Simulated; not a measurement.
Species: Mn12+. Configuration: [Ne] 3s2 3p1.

Method: scalar-relativistic Kohn-Sham, revPBE, spin-polarised, spherical densities, point nucleus; open shells are filled with parallel spins first; computed with a radial shooting solver on a logarithmic mesh with Libxc functionals.

Energy parts (eV):
part                      energy
total                 -29867.570
kinetic                30226.180
electron-nucleus      -66603.409
Hartree                 7659.217
exchange-correlation   -1149.558

Orbitals (lengths in bohr, moments of r in powers of bohr; <r^-3> diverges for s and p1/2):
| orbital | occ. | eigenvalue (eV) | <r> | <1/r> | <r^-3> | <r^4> |
|---|---|---|---|---|---|---|
| 1s up | 1 | -6777.262 | 0.06088 | 24.93 | - | 0.00006388 |
| 1s down | 1 | -6776.564 | 0.06087 | 24.94 | - | 0.00006386 |
| 2s up | 1 | -1076.473 | 0.2767 | 5.355 | - | 0.01409 |
| 2s down | 1 | -1075.881 | 0.2766 | 5.356 | - | 0.01403 |
| 2p up | 3 | -965.0805 | 0.2441 | 5.250 | 426.8 | 0.01071 |
| 2p down | 3 | -964.2163 | 0.2440 | 5.250 | 426.6 | 0.01067 |
| 3s up | 1 | -361.2966 | 0.7305 | 1.968 | - | 0.5417 |
| 3s down | 1 | -357.2294 | 0.7320 | 1.964 | - | 0.5486 |
| 3p up | 1 | -327.9208 | 0.7288 | 1.891 | 82.02 | 0.5700 |
| 3p down | 0 | -323.9497 | 0.7305 | 1.888 | 81.93 | 0.5785 |
| 3d up | 0 | -279.3410 | 0.6858 | 1.737 | 10.39 | 0.5024 |
| 3d down | 0 | -275.9230 | 0.6857 | 1.740 | 10.49 | 0.5073 |
| 4s up | 0 | -175.9919 | 1.437 | 0.9968 | - | 7.365 |
| 4s down | 0 | -174.6289 | 1.441 | 0.9956 | - | 7.463 |

The highest occupied level is 3p up at -327.92 eV. For comparison, the ionisation energy in NIST's Atomic Spectra Database is 344 eV (semi-empirical). In exact Kohn-Sham theory the highest level is minus the ionisation energy, but local and semilocal functionals leave it too shallow, through self-interaction and a potential that decays too fast; potentials with the right tail come closer.

Cost: the calculation behind this needed 0.11 s of wall time on one thread (processor not recorded).
